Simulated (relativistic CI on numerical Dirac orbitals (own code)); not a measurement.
# Sensitivity of the levels of Fm40+ to α and to the nuclear radius

Calculated at this level of theory: Dirac-Coulomb-Breit CI, KLI orbitals optimised for each configuration, derivatives by finite differences, unscaled Slater integrals, QED left out (own radial code, finite nucleus).

Configurations in the expansion (outside the closed core [Kr] 4d10): 4f¹⁴, 4f¹³5s, 4f¹²5s², 4f¹³5p, 4f¹²5s5p, 4f¹³5d, 4f¹²5p², 4f¹²5s5d. Levels of other configurations are missing.

With x = (α/α₀)² − 1 an excitation energy changes as ω = ω₀ + qx; K = 2q/ω₀ is the relative enhancement. Terms are leading LS components, so labels can repeat. The field-shift factor is F = δν/δ⟨r²⟩ for the transition from the lowest level.

Lowest level 4f¹⁴ ¹S0.

| Level | ω₀ (cm⁻¹) | q (cm⁻¹) | K | F (GHz/fm²) |
| --- | --- | --- | --- | --- |
| 4f¹³5s ³F°4 | 2084420 | -2.393e+06 | -2.3 | 9470 |
| 4f¹³5s ¹F°3 | 2092994 | -2.388e+06 | -2.28 | 9460 |
| 4f¹³5s ³F°2 | 2240225 | -2.25e+06 | -2.01 | 9500 |
| 4f¹³5s ³F°3 | 2246722 | -2.247e+06 | -2 | 9480 |
| 4f¹³5p ³D3 | 2791189 | -2.199e+06 | -1.58 | 1560 |
| 4f¹³5p ³G4 | 2795752 | -2.198e+06 | -1.57 | 1560 |
| 4f¹³5p ³G3 | 2946431 | -2.058e+06 | -1.4 | 1580 |
| 4f¹³5p ³F2 | 2959120 | -2.05e+06 | -1.39 | 1580 |
| 4f¹³5p ³G5 | 3853032 | -589400 | -0.306 | 238 |
| 4f¹³5p ¹D2 | 3858117 | -587000 | -0.304 | 239 |
| 4f¹³5p ¹F3 | 3870055 | -589000 | -0.304 | 240 |
| 4f¹³5p ³F4 | 3882890 | -587600 | -0.303 | 239 |
| 4f¹³5p ³D1 | 3996590 | -445700 | -0.223 | 265 |
| 4f¹³5p ³G4 | 4015035 | -445600 | -0.222 | 265 |
| 4f¹³5p ³F2 | 4025920 | -446000 | -0.222 | 266 |
| 4f¹³5p ³F3 | 4036257 | -444700 | -0.22 | 266 |
| 4f¹²5s² ³H6 | 4252584 | -4.821e+06 | -2.27 | 19000 |
| 4f¹²5s² ³F4 | 4268168 | -4.823e+06 | -2.26 | 19000 |
| 4f¹²5s² ¹D2 | 4322358 | -4.818e+06 | -2.23 | 19000 |
| 4f¹²5s² ³H5 | 4402167 | -4.679e+06 | -2.13 | 19100 |
| 4f¹²5s² ³P0 | 4410811 | -4.809e+06 | -2.18 | 19000 |
| 4f¹²5s² ¹G4 | 4420817 | -4.678e+06 | -2.12 | 19100 |
| 4f¹²5s² ³F3 | 4425554 | -4.677e+06 | -2.11 | 19100 |

At this charge energies of transitions that change n are usually good to better than 1 %, and those within a shell (Δn = 0) to a few per cent.
